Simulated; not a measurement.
Db+, 104 electrons, occupied as [Hg] 5f14 6p5.5 6d2.5 7s2 (fractional occupations, a model configuration).

All-electron calculation, scalar-relativistic Kohn-Sham, r2SCAN, spin-polarised, spherical densities, finite nucleus; open shells are filled with parallel spins first (spin-orbit coupling, left out, can overturn this in heavy ions); meta-GGA in the generalised Kohn-Sham scheme; Fermi nuclear charge, rms radius 5.96 fm (estimated from 0.836 A^(1/3) + 0.57 fm). Program: a radial shooting solver on a logarithmic mesh with Libxc functionals.

Energy parts (hartree):
part                        energy
total                  -39452.2603
kinetic                 49660.9461
electron-nucleus      -102824.2039
Hartree                 14313.9005
exchange-correlation     -602.9031

Orbitals (lengths in bohr, moments of r in powers of bohr):
orbital  occ.  eigenvalue (hartree)      <r^2>       <r^4>
1s up       1             -5946.249  0.0001756   9.320e-08
1s down     1             -5946.248  0.0001756   9.320e-08
2s up       1             -1175.391   0.002574  0.00001185
2s down     1             -1175.387   0.002574  0.00001185
2p up       3             -921.1642   0.002515  0.00001277
2p down     3             -921.1607   0.002515  0.00001276
3s up       1             -309.8847    0.01659   0.0004174
3s down     1             -309.8844    0.01659   0.0004174
3p up       3             -241.1404    0.01900   0.0005657
3p down     3             -241.1399    0.01900   0.0005657
3d up       5             -193.3605    0.01608   0.0004489
3d down     5             -193.3586    0.01608   0.0004489
4s up       1             -85.59395    0.07460    0.007924
4s down     1             -85.59113    0.07460    0.007924
4p up       3             -63.22794    0.09102     0.01199
4p down     3             -63.22567    0.09102     0.01199
4d up       5             -44.92979    0.09830     0.01467
4d down     5             -44.92687    0.09830     0.01467
4f up       7             -27.06448    0.09110     0.01417
4f down     7             -27.06165    0.09109     0.01417
5s up       1             -20.84135     0.2990      0.1243
5s down     1             -20.83253     0.2991      0.1244
5p up       3             -13.60982     0.3910      0.2164
5p down     3             -13.60359     0.3911      0.2164
5d up       5              -7.16979     0.5172      0.3988
5d down     5              -7.16438     0.5165      0.3970
6s up       1              -3.52619      1.390       2.769
6s down     1              -3.48462      1.367       2.668
6p up       3              -1.78401      2.235       7.481
6p down   2.5              -1.70657      2.189       7.214
5f up       7              -1.26414     0.9623       1.781
5f down     7              -1.24563     0.9398       1.670
7s up       1              -0.53163      8.902       116.8
7s down     1              -0.47569      9.829       144.2
6d up     2.5              -0.44521      5.614       54.68
6d down     0              -0.35899      6.147       68.67
7p up       0              -0.24474      17.45       468.0
7p down     0              -0.21647      16.79       414.4

The highest occupied level is 6d up at -12.115 eV. The spin density at the nucleus is 23.6 e/bohr^3 (1s -3.0, 2s -2.9, 3s 5.7, 4s 6.7, 5s 6.0, 6s -129.2, 7s 140.3). Spin moment in Bohr magnetons: 3. The electron density at the nucleus is 2.136e+07 e/bohr^3 (large components only). The density falls to 0.001 e/bohr^3 at r = 4.50 bohr. Summed over all electrons, <r^2> = 72.41 bohr^2, which gives a Langevin (diamagnetic) susceptibility term of -57.4 x 10^-6 cm^3/mol.

Time and hardware: the calculation behind this took 0.35 s on one thread (processor not recorded).
